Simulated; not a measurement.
Program: an electronic-structure code.

The input (input.yaml):

```yaml
accuracy: low
crystal:
  lattice:
    - [5.32, 0.0, 0.0]
    - [-3.99, 6.910883, 0.0]
    - [0.0, 0.0, 4.93696]
  atoms:
    - { symbol: Zn, position: [-0.02575881, -0.01234605, 0.03592578] }
    - { symbol: Zn, position: [0.1667822, 0.23480297, 0.59866423] }
    - { symbol: Zn, position: [-0.00602203, 0.35141563, -0.09127546] }
    - { symbol: Zn, position: [0.14858702, 0.56643114, 0.45826168] }
    - { symbol: Zn, position: [0.1094417, 0.70433901, -0.00261753] }
    - { symbol: Zn, position: [0.12204668, 0.9302499, 0.49983643] }
    - { symbol: Zn, position: [0.51702257, -0.00207012, -0.02326531] }
    - { symbol: Zn, position: [0.70013373, 0.22455853, 0.44749758] }
    - { symbol: Zn, position: [0.48198384, 0.27892118, 0.04140395] }
    - { symbol: Zn, position: [0.61777274, 0.52054431, 0.53040942] }
    - { symbol: Zn, position: [0.55768293, 0.65693382, 0.01845469] }
    - { symbol: Zn, position: [0.61181719, 0.88298681, 0.48711076] }
    - { symbol: H, position: [0.77796472, 0.56781989, 0.86840598] }
basis:
  ecutwfc: 420.0
kpoints:
  mp_grid: { grid: [4, 3, 3] }
hamiltonian:
  xc: pbe
scf:
  occupations: { method: fermi_dirac, width: 0.1 }
  lower_state_search: "off"
  max_iter: 98
md:
  timestep: 0.5
  n_steps: 25
  ensemble: nvt_langevin
  temperature: 1260.0
  initial_velocities: maxwell_boltzmann
  seed: 383389
  friction: 0.005
  masses: [{ species: Zn, mass: 0.0 }]
```

Run as:

```bash
$ dft run input.yaml --threads 2 --pin off --max-ram 5120MiB --backend cpu --events-out ev --progress --plain --runs-dir out
```

Q: What does the program answer?

A: The program refused the input.

```
Error: invalid value for `md.masses[].mass`: must be finite and > 0; got 0 u
```

Run time: the PBE dynamics run behind this (13 atoms in its input) lasted 0.03 s of wall time on 2 threads of Intel Xeon Platinum 8488C (Sapphire Rapids). The host was shared with other jobs. The program was a development build.
